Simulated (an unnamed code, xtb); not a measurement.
One start relaxed at several levels (xtb for GFN2-xTB, else the unnamed code in def2-TZVP with def2 ECPs; the unnamed code runs restricted): [TaBr4]+ (intended: SMILES [Br][Ta+]([Br])([Br])[Br]), all coordinates scaled by 0.88.

```xyz
5

Ta    -0.0016    -0.0040     0.0007
Br     0.0271     0.3644    -2.0618
Br     0.3360     1.7971     1.0258
Br    -1.8672    -0.7840     0.5485
Br     1.5057    -1.3734     0.4870
```
Charge +1, spin multiplicity 1.

Bonds are judged by distance (1.2 times the sum of covalent radii, 1.32 for bridging hydrogen, 1.5 where pieces are held stiffly; atoms across a flat four-ring of two O, N, S or halogen bridges, and doubly bridged s-block atoms, are not joined).

```csv
level,first stationary point,lowering from it (kcal/mol),final structure,point group,Br–Ta bonds (Å),lowest mode (cm⁻¹),"rough cost (core-s, shared machine)"
GFN2-xTB,minimum,0.0,same bonds,Td,2.382,66,-
PBE,minimum,0.0,same bonds,Td,2.377,75,400
PBE0,not tested (no Hessian),0.0,same bonds,Td,2.359,-,700
```

Spin–orbit coupling is left out, which matters for heavy atoms.
